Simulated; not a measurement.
Reactions of CH$_{7}$AlSiTe, SMILES `[CH3][AlH][Te][SiH3]`.

Gas-phase electronic energies from the program, PBE0-D4/def2-TZVP geometries. CBS: MP2 limit from def2 TZ/QZ plus the TZ coupled-cluster correction, frozen cores. This one scheme is used for every species. Functionals use def2-TZVPP. def2 core potentials past Kr. For Ge, Se, Sn, Te outer-core shells are correlated without core-valence functions, which leaves a few kJ/mol of doubt a bond. Scalar relativity is left out up to krypton. Each species was taken in one conformer, which may not be the lowest. Close contacts that the SMILES don't draw, and that count in the energies: H···Al 1.94 Å in `B[Se][AlH][CH3]`.

| reaction | ωB97X-V (kcal/mol) | HF/CBS(def2) (kcal/mol) | MP2/CBS(def2) (kcal/mol) | B2PLYP (kcal/mol) | CCSD(T)/CBS(def2) (kcal/mol) |
| --- | --- | --- | --- | --- | --- |
| `[CH3][AlH][Te][SiH3]` + `COC` → `CO[CH2][AlH][CH3]` + `[SiH3][TeH]` | 36.2 | 39.4 | 40.7 | 37.0 | 38.2 |
| `[CH3][AlH][Te][SiH3]` + `B[SeH]` → `B[Se][AlH][CH3]` + `[SiH3][TeH]` | 1.8 | 6.3 | 1.6 | 2.2 | 1.1 |
| `[CH3][AlH][Te][SiH3]` + `C=N` → `N=C[Te][SiH3]` + `[CH3][AlH2]` | 37.2 | 41.3 | 38.5 | 35.9 | 37.7 |
| `[CH3][AlH][Te][SiH3]` + `CN[SiH3]` → `CN([SiH3])[SiH3]` + `[CH3][AlH][TeH]` | 2.0 | 0.6 | 3.7 | 1.8 | 2.4 |
| `[CH3][AlH][Te][SiH3]` → `[CH3][AlH][TeH]` + `[SiH2]` | 73.2 | 65.7 | 78.6 | 69.5 | 71.9 |
| `[CH3][AlH][Te][SiH3]` + `[OH][SnH2][OH]` → `[OH][SnH2][O][SiH3]` + `[CH3][AlH][TeH]` | -10.0 | -16.5 | -7.8 | -11.0 | -9.4 |
| `[CH3][AlH][Te][SiH3]` + `F[CH2][AlH2]` → `F[CH]([AlH2])[SiH3]` + `[CH3][AlH][TeH]` | 16.0 | 17.0 | 19.5 | 16.2 | 17.2 |
| `[CH3][AlH][Te][SiH3]` + `[OH][GeH2][F]` → `[F][GeH2][O][SiH3]` + `[CH3][AlH][TeH]` | -8.9 | -15.3 | -6.5 | -10.0 | -8.1 |
| `[CH3][AlH][Te][SiH3]` + `CCl` → `[SiH3][Te]CCl` + `[CH3][AlH2]` | 43.4 | 45.9 | 44.7 | 43.5 | 43.8 |
| `[CH3][AlH][Te][SiH3]` → `C[Te][AlH][SiH3]` | 22.8 | 24.3 | 25.7 | 22.6 | 22.4 |

Largest T1 diagnostic: 0.014, for `[SiH2]`.

Wall times of runs on species here (3 to 14 atoms): PBE0-D4/def2-TZVPP single point (22 runs), 0.25 to 5.5 s each on 2 to 4 threads; wB97X-V/def2-TZVPP single point (22 runs), 0.7 to 12 s each on 2 to 4 threads; PBE0-D4/def2-TZVP vibrational analysis (18 runs), 0.9 s to 3.9 min each on 2 to 4 threads; CCSD(T)/def2-TZVPP single point (22 runs), 0.35 s to 4.5 min each on 2 to 4 threads, plus one NVIDIA H100 GPU for one of the runs. They ran on various AMD EPYC, Arm Neoverse and Intel Xeon processors (where recorded). Some hosts and some GPUs were shared with other jobs. The program was a development build.
